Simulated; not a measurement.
Molecule: Al₂H₄, net charge -1, doublet state. It need not be the lowest isomer of its formula. SMILES: [AlH2][AlH2-]

Atoms: Al1, Al2, H3, H4, H5, H6. Bonds: Al1-Al2, Al1-H3, Al1-H4, Al2-H5, Al2-H6.

Optimised bond lengths (Å) and angles (degrees) at several levels: SVWN5/def2-TZVP with the program; r2SCAN/def2-TZVP with the program; MP2/def2-TZVP with the program.

```csv
coordinate,SVWN5/def2-TZVP,r2SCAN/def2-TZVP,MP2/def2-TZVP
Al1-Al2,2.473,2.491,2.492
Al1-H3,1.631,1.626,1.617
Al2-Al1-H3,124.8,124.9,124.8
H3-Al1-H4,110.4,110.2,110.5
```
